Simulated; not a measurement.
## Molecular dynamics of C2H8S2Si

The input (input.yaml):

```yaml
crystal:
  periodic: [false, false, false]
  atoms:
    - { symbol: Si, position_ang: [0.2412, -0.0789, -0.4124] }
    - { symbol: S, position_ang: [1.4737, 0.0132, 1.7889] }
    - { symbol: S, position_ang: [2.0676, 0.1083, -1.3964] }
    - { symbol: H, position_ang: [2.5217, 0.0831, 0.3362] }
    - { symbol: C, position_ang: [-0.9446, 1.3993, -0.2535] }
    - { symbol: C, position_ang: [-0.6754, -1.7359, -0.3151] }
    - { symbol: H, position_ang: [1.4714, 1.3361, 1.8426] }
    - { symbol: H, position_ang: [-1.439, 1.4165, 0.7148] }
    - { symbol: H, position_ang: [-0.4168, 2.3417, -0.378] }
    - { symbol: H, position_ang: [-1.7153, 1.3519, -1.0185] }
    - { symbol: H, position_ang: [0.0122, -2.5478, -0.0947] }
    - { symbol: H, position_ang: [-1.4447, -1.73, 0.4522] }
    - { symbol: H, position_ang: [-1.152, -1.9575, -1.2661] }
magnetization:
  spin_polarized: true
basis:
  gaussian: { orbitals: STO-3G }
hamiltonian:
  xc: pbe
  dispersion: d4
md:
  timestep: 0.5
  n_steps: 120
  ensemble: nve
  temperature: 300.0
  initial_velocities: maxwell_boltzmann
  seed: 313753
```

Run as:

```bash
$ dft run input.yaml --threads 1 --pin off --max-ram 2048MiB --backend cpu --events-out ev --progress --plain --runs-dir out
```

It starts from a rough guess of a transition structure, not a stationary point.

Output, in part (step lines, the closing report, with atoms numbered from 0):

```
md step     0: t =     0.00 fs  T =   300.0 K  F+E_penalty+E_count = -31378.37108035 eV  E_kin = 0.426558 eV  conserved = -31377.94452236 eV  (27 SCF iters)
md step     1: t =     0.50 fs  T =   281.5 K  F+E_penalty+E_count = -31378.34366607 eV  E_kin = 0.400247 eV  conserved = -31377.94341874 eV  (28 SCF iters)
md step     2: t =     1.00 fs  T =   261.5 K  F+E_penalty+E_count = -31378.31352830 eV  E_kin = 0.371749 eV  conserved = -31377.94177950 eV  (27 SCF iters)
md step     3: t =     1.50 fs  T =   257.0 K  F+E_penalty+E_count = -31378.30594667 eV  E_kin = 0.365480 eV  conserved = -31377.94046621 eV  (27 SCF iters)
md step     4: t =     2.00 fs  T =   281.9 K  F+E_penalty+E_count = -31378.34104368 eV  E_kin = 0.400829 eV  conserved = -31377.94021439 eV  (28 SCF iters)
md step     5: t =     2.50 fs  T =   338.7 K  F+E_penalty+E_count = -31378.42277128 eV  E_kin = 0.481627 eV  conserved = -31377.94114468 eV  (28 SCF iters)
[... lines left out ...]
Total energy: -31379.41894177 eV, -1153.1723763760 hartree
Atom 0 at     0.470741    -0.015100    -0.189716 Å, force    -1.523616    -0.659045     2.769754 eV/Å
Atom 1 at     1.333001    -0.040970     2.064887 Å, force    -1.604374    -1.772374    -2.912350 eV/Å
Atom 2 at     1.874252     0.109986    -1.658702 Å, force     2.340456     0.316856    -1.096515 eV/Å
Atom 3 at     2.868972    -0.224132    -0.766337 Å, force     0.066529    -0.025536    -0.458692 eV/Å
Atom 4 at    -0.836568     1.357839    -0.500114 Å, force    -0.464986    -1.215364    -0.786977 eV/Å
Atom 5 at    -0.513186    -1.666316    -0.442394 Å, force     0.843156     0.404264     0.565641 eV/Å
Atom 6 at     1.649885     1.236046     2.022414 Å, force     0.419862     1.830647    -0.125746 eV/Å
Atom 7 at    -1.599036     1.150367     0.247946 Å, force    -0.630213     0.261005     0.522083 eV/Å
Atom 8 at    -0.462252     2.368433    -0.336294 Å, force     0.141992     0.466500    -0.143693 eV/Å
Atom 9 at    -1.388350     1.275549    -1.503881 Å, force     1.187869     0.135875     1.175207 eV/Å
Atom 10 at    -0.032133    -2.493205     0.108952 Å, force     0.111466    -0.082354    -0.265594 eV/Å
Atom 11 at    -1.416802    -1.452861     0.105341 Å, force    -1.282438    -0.214045     0.274881 eV/Å
Atom 12 at    -0.773893    -2.009642    -1.473968 Å, force     0.394296     0.553572     0.482002 eV/Å
Dipole moment:     0.007126     0.123545     0.030730 e Å
```

The steps, from the saved trajectory:

| time (fs) | T (K) | potential energy less start (eV) | conserved less start (meV/atom) |
| --- | --- | --- | --- |
| 0.0 | 300 | 0.000 | 0.00 |
| 2.0 | 282 | 0.030 | 0.33 |
| 4.0 | 577 | -0.394 | -0.07 |
| 6.0 | 572 | -0.390 | -0.24 |
| 8.0 | 308 | -0.003 | 0.66 |
| 10.0 | 893 | -0.851 | -0.62 |
| 12.0 | 799 | -0.708 | 0.19 |
| 14.0 | 745 | -0.631 | 0.08 |
| 16.0 | 840 | -0.765 | 0.25 |
| 18.0 | 1253 | -1.357 | -0.13 |
| 20.0 | 1207 | -1.295 | -0.39 |
| 22.0 | 1071 | -1.096 | 0.06 |
| 24.0 | 1321 | -1.457 | -0.42 |
| 26.0 | 789 | -0.692 | 0.29 |
| 28.0 | 681 | -0.538 | 0.26 |
| 30.0 | 962 | -0.945 | -0.27 |
| 32.0 | 698 | -0.569 | -0.18 |
| 34.0 | 648 | -0.496 | -0.04 |
| 36.0 | 886 | -0.836 | -0.18 |
| 38.0 | 742 | -0.626 | 0.18 |
| 40.0 | 833 | -0.757 | 0.09 |
| 42.0 | 1145 | -1.201 | 0.11 |
| 44.0 | 1348 | -1.499 | -0.73 |
| 46.0 | 1029 | -1.031 | 0.43 |
| 48.0 | 1464 | -1.661 | -0.42 |
| 50.0 | 1178 | -1.248 | 0.00 |
| 52.0 | 856 | -0.785 | 0.41 |
| 54.0 | 1116 | -1.162 | -0.17 |
| 56.0 | 972 | -0.962 | -0.46 |
| 58.0 | 629 | -0.462 | 0.50 |
| 60.0 | 1032 | -1.048 | -0.55 |

All steps were run. The conserved energy stayed within 0.82 meV per atom of its start (net change -0.55 meV per atom), so the integration is sound. The system heated up, since it started high on the potential surface and ran downhill. A run of 0.06 ps of so small a system gives no equilibrium averages. The orbitals stay closed-shell, which can raise the energy where a bond breaks towards radicals; this wasn't checked here. Limits of this set-up: minimal basis.

The step under study would form S2–H4 and break Si1–S2, S3–H4. These pairs go: S2–H4 1.79 → 3.23 Å, Si1–S2 2.52 → 2.41 Å, S3–H4 1.79 → 1.38 Å. In the last frame they stand as before the step (other bonds may differ from the relaxed reactants and products). It ends as one piece, C2H8S2Si. Pairs count as bonded within 1.25 times the sum of covalent radii (0.12 Å more for H–H).

Last frame:

```xyz
13
Properties=species:S:1:pos:R:3
Si 0.471 -0.015 -0.190
S 1.333 -0.041 2.065
S 1.874 0.110 -1.659
H 2.869 -0.224 -0.766
C -0.837 1.358 -0.500
C -0.513 -1.666 -0.442
H 1.650 1.236 2.022
H -1.599 1.150 0.248
H -0.462 2.368 -0.336
H -1.388 1.276 -1.504
H -0.032 -2.493 0.109
H -1.417 -1.453 0.105
H -0.774 -2.010 -1.474
```

The run took 19 min on 1 CPU thread of a shared host.
